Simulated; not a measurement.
Task: The mean radii <r> (bohr) of the occupied orbitals of an atom or ion are listed with their occupations. Method: scalar-relativistic Kohn-Sham, PBE, spin-unpolarised, spherical densities, finite nucleus; Fermi nuclear charge, rms radius of each element as measured or else 0.836 A^(1/3) + 0.57 fm; computed with a radial shooting solver on a logarithmic mesh with Libxc functionals.

| orbital | occ. | <r> |
|---|---|---|
| 1s | 2 | 0.01457 |
| 2s | 2 | 0.06121 |
| 2p | 6 | 0.05640 |
| 3s | 2 | 0.1579 |
| 3p | 6 | 0.1611 |
| 3d | 10 | 0.1463 |
| 4s | 2 | 0.3439 |
| 4p | 6 | 0.3687 |
| 4d | 10 | 0.3842 |
| 4f | 14 | 0.3876 |
| 5s | 2 | 0.7317 |
| 5p | 6 | 0.8251 |
| 5d | 10 | 0.9931 |
| 6s | 2 | 1.646 |
| 6p | 5 | 1.994 |

Name the element and its charge.

Result: Z = 88, radium, charge +3: Ra3+ in [Hg] 6p5. The 1s radius gives Z: for a bare nucleus <r> = (2 gamma + 1)/(2Z) with gamma = sqrt(1 - (Z/c)^2), 0.01439 bohr for Z = 88, and screening makes it slightly larger (0.01457 here). The occupations add up to 85, and the charge is Z minus that.

Timing: the run behind this took 0.2 s (wall time) on one thread (processor not recorded).
